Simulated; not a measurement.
Values are calculated unless marked as measured or tabulated.
Fr V, 83 electrons, occupied as [Hg] 6p3.

Code: a radial shooting solver on a logarithmic mesh with Libxc functionals. Model: scalar-relativistic Kohn-Sham, r2SCAN, spin-polarised, spherical densities, finite nucleus; open shells are filled with parallel spins first (spin-orbit coupling, left out, can overturn this in heavy ions); meta-GGA in the generalised Kohn-Sham scheme; Fermi nuclear charge, rms radius 5.6951 fm.

Energy parts (eV):
total: -659814.23
kinetic: 759052.96
electron-nucleus: -1653475.89
Hartree: 246232.44
exchange-correlation: -11623.74

Orbitals (lengths in bohr, moments of r in powers of bohr; <r^-3> diverges for s and p1/2; r(max) is where P^2 peaks):
orbital  occ.  eigenvalue (eV)    r(max)      <r^2>  <r^-3>
1s up       1        -101469.5  0.008953  0.0003057       -
1s down     1        -101469.3  0.008953  0.0003057       -
2s up       1        -18630.30   0.05251   0.004599       -
2s down     1        -18630.28   0.05251   0.004599       -
2p up       3        -15757.86   0.04426   0.004006   37610
2p down     3        -15757.77   0.04426   0.004006   37610
3s up       1        -4639.814    0.1482    0.02944       -
3s down     1        -4639.764    0.1482    0.02944       -
3p up       3        -3827.045    0.1496    0.03100    8946
3p down     3        -3826.975    0.1496    0.03100    8946
3d up       5        -3057.747    0.1222    0.02577    1038
3d down     5        -3057.674    0.1222    0.02577    1038
4s up       1        -1161.445    0.3316     0.1382       -
4s down     1        -1161.306    0.3316     0.1382       -
4p up       3        -894.3501    0.3516     0.1594    2274
4p down     3        -894.2111    0.3516     0.1594    2274
4d up       5        -603.0754    0.3560     0.1762   237.7
4d down     5        -602.9160    0.3560     0.1762   237.8
4f up       7        -287.4638    0.3150     0.1864   51.01
4f down     7        -287.2858    0.3150     0.1863   51.03
5s up       1        -265.9771    0.7047     0.6311       -
5s down     1        -265.5717    0.7051     0.6322       -
5p up       3        -187.0840    0.7819     0.8067   482.2
5p down     3        -186.8091    0.7827     0.8061   480.8
5d up       5         -99.0809    0.9046      1.210   38.56
5d down     5         -98.5802    0.9044      1.187   38.97
6s up       1         -67.9438     1.563      3.207       -
6s down     1         -64.3582     1.538      3.094       -
6p up       3         -49.0735     1.839      4.452   81.02
6p down     0         -44.7444     1.822      4.396   84.95

The highest occupied level is 6p up at -49.073 eV. For comparison, the ionisation energy in NIST's Atomic Spectra Database is 50 eV (theoretical). In exact Kohn-Sham theory the highest level is minus the ionisation energy, but local and semilocal functionals leave it too shallow, through self-interaction and a potential that decays too fast; potentials with the right tail come closer. The electron density at the nucleus is 4.457e+06 e/bohr^3 (large components only). The density falls to 0.001 e/bohr^3 at r = 3.55 bohr.

Cost: the run behind this needed 0.35 s on one thread (processor not recorded).
